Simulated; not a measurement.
The numbers below are computed, except where a source is named.
All-electron atom: a nucleus of charge 2.2 with 1 electrons in 1s1.

Level of theory: scalar-relativistic Kohn-Sham, BLYP, spin-unpolarised, spherical densities, finite nucleus; Gaussian nuclear charge, rms radius 1.6755 fm; without spin polarisation the odd electron is poorly described (a radial shooting solver on a logarithmic mesh with Libxc functionals).

Energy parts (hartree):
| part | energy |
|---|---|
| total | -2.31831 |
| kinetic | 2.30308 |
| electron-nucleus | -4.72008 |
| Hartree | 0.66385 |
| exchange-correlation | -0.56516 |

Orbitals (lengths in bohr, moments of r in powers of bohr; r(max) is where P^2 peaks):
\begin{tabular}{lrrrrrr}
orbital & occ. & eigenvalue (hartree) & <1/r> & r(max) & <r^2> & <r> \\ \hline
1s & 1 & -1.80704 & 2.145 & 0.4587 & 0.6817 & 0.7102 \\
\end{tabular}

The highest occupied level is 1s at -49.172 eV. The density falls to 0.001 e/bohr^3 at r = 1.92 bohr. Summed over all electrons, <r^2> = 0.6817 bohr^2, which gives a Langevin (diamagnetic) susceptibility term of -0.54 x 10^-6 cm^3/mol. The electron density at the nucleus is 3.314 e/bohr^3 (large components only).

The calculation behind this took 0.18 s on one thread (processor not recorded).
